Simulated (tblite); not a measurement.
Parent: `[O:1]=[CH:2][CH2:3][CH2:4][SiH2:5][SiH2:6][SiH3:7]` with O1–C2–C3–C4 16°, C2–C3–C4–Si5 -48°, C3–C4–Si5–Si6 99°, C4–Si5–Si6–Si7 -14°, C3H12OSi3.

The geometries are computed with GFN2-xTB (gas phase). One conformer each, not checked by frequencies here.

| coordinate of the parent | value |
| --- | --- |
| O1=C2 | 1.202 Å |
| C2–C3 | 1.489 Å |
| C3–C4 | 1.521 Å |
| C4–Si5 | 1.920 Å |
| Si5–Si6 | 2.312 Å |
| Si6–Si7 | 2.314 Å |
| O1–C2–C3 | 124.6° |
| C2–C3–C4 | 112.4° |
| C3–C4–Si5 | 113.1° |
| C4–Si5–Si6 | 113.1° |
| Si5–Si6–Si7 | 117.0° |

Question: How does the shared frame change in `[O:1]=[CH:2][CH2:3][CH2:4][SiH2:5][CH2:6][SiH3:7]` with O1–C2–C3–C4 21°, C2–C3–C4–Si5 -46°, C3–C4–Si5–C6 -41°, C4–Si5–C6–Si7 175°, C4H12OSi2? Atoms pair as O1 = O1, C2 = C2, C3 = C3, C4 = C4, Si5 = Si5 (parent first).

Answer: 
```json
{"parent": "O1=C2", "relative": "O1=C2", "value in the relative": "1.200 Å", "change": "-0.002"}
{"parent": "C2–C3", "relative": "C2–C3", "value in the relative": "1.492 Å", "change": "+0.003"}
{"parent": "C3–C4", "relative": "C3–C4", "value in the relative": "1.523 Å", "change": "+0.002"}
{"parent": "C4–Si5", "relative": "C4–Si5", "value in the relative": "1.917 Å", "change": "-0.003"}
{"parent": "O1–C2–C3", "relative": "O1–C2–C3", "value in the relative": "124.3°", "change": "-0.3"}
{"parent": "C2–C3–C4", "relative": "C2–C3–C4", "value in the relative": "111.9°", "change": "-0.5"}
{"parent": "C3–C4–Si5", "relative": "C3–C4–Si5", "value in the relative": "114.9°", "change": "+1.8"}
```

No shared bond changes by more than 0.004 Å. Bonds of the relative outside the shared frame: Si5–C6 1.900, C6–Si7 1.894 Å. Point group C1 → C1.

Run times: of two timed runs behind this (GFN2-xTB geometry optimisation; inputs of 19 atoms), the shorter took 2.9 s of wall time and the longer 4 s, on one thread of Arm Neoverse N1. The hosts were shared with other jobs, which can slow a run.
